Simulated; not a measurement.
All-electron atom: At21+ in [Kr] 4d10 4f14 5s2 5p2 (the NIST ground configuration).

Method: non-relativistic Kohn-Sham, LB94 model potential, spin-polarised, spherical densities, point nucleus; open shells are filled with parallel spins first (spin-orbit coupling, left out, can overturn this in heavy ions); relativity is left out, which matters for an element this heavy; computed with a radial shooting solver on a logarithmic mesh with Libxc functionals.

Energy parts (hartree):
kinetic: 21134.6501
electron-nucleus: -49029.0875
Hartree: 7155.1331
(The LB94 potential has no energy functional, so no total or exchange-correlation energy is given.)

Orbitals (lengths in bohr, moments of r in powers of bohr; r(90%) holds 90 % of the orbital's charge):
orbital  occ.  eigenvalue (hartree)      <r^2>  <1/r>       <r^4>  r(90%)
1s up       1             -3156.314  0.0004226  84.49   4.496e-07  0.0316
1s down     1             -3156.313  0.0004226  84.49   4.495e-07  0.0316
2s up       1             -552.8195   0.006526  19.97  0.00007121   0.114
2s down     1             -552.8105   0.006526  19.97  0.00007121   0.114
2p up       3             -534.1739   0.004799  20.02  0.00004430   0.102
2p down     3             -534.1580   0.004799  20.02  0.00004430   0.102
3s up       1             -148.2397    0.03977  7.803    0.002343   0.272
3s down     1             -148.2288    0.03978  7.802    0.002343   0.272
3p up       3             -139.2105    0.03642  7.769    0.002049   0.264
3p down     3             -139.1982    0.03642  7.768    0.002049   0.264
3d up       5             -122.3139    0.02777  7.715    0.001332   0.238
3d down     5             -122.3040    0.02777  7.715    0.001332   0.238
4s up       1             -48.00242     0.1839  3.473     0.04792   0.576
4s down     1             -47.99687     0.1842  3.470     0.04808   0.576
4p up       3             -43.95308     0.1859  3.398     0.05003   0.583
4p down     3             -43.94921     0.1862  3.395     0.05020   0.584
4d up       5             -36.44324     0.1878  3.246     0.05392   0.597
4d down     5             -36.44320     0.1882  3.242     0.05413   0.598
4f down     7             -26.17143     0.1849  2.992     0.06016   0.617
4f up       7             -26.16939     0.1845  2.995     0.05993   0.616
5s up       1             -21.81225     0.7023  1.715      0.6680    1.11
5s down     1             -21.80760     0.6970  1.725      0.6584    1.10
5p up       2             -20.18106     0.7477  1.653      0.7629    1.15
5p down     0             -20.16770     0.7416  1.664      0.7513    1.14

The highest occupied level is 5p up at -549.15 eV. Summed over all electrons, <r^2> = 9.463 bohr^2, which gives a Langevin (diamagnetic) susceptibility term of -7.5 x 10^-6 cm^3/mol. For comparison, the ionisation energy in NIST's Atomic Spectra Database is 600 eV (theoretical). In exact Kohn-Sham theory the highest level is minus the ionisation energy, but local and semilocal functionals leave it too shallow, through self-interaction and a potential that decays too fast; potentials with the right tail come closer. Spin moment in Bohr magnetons: 2. The spin density at the nucleus is -2.572 e/bohr^3 (1s -1.013, 2s 1.014, 3s 0.724, 4s 2.319, 5s -5.616). The electron density at the nucleus is 4.423e+05 e/bohr^3.

The calculation behind this took 0.35 s of wall time on one thread (processor not recorded).
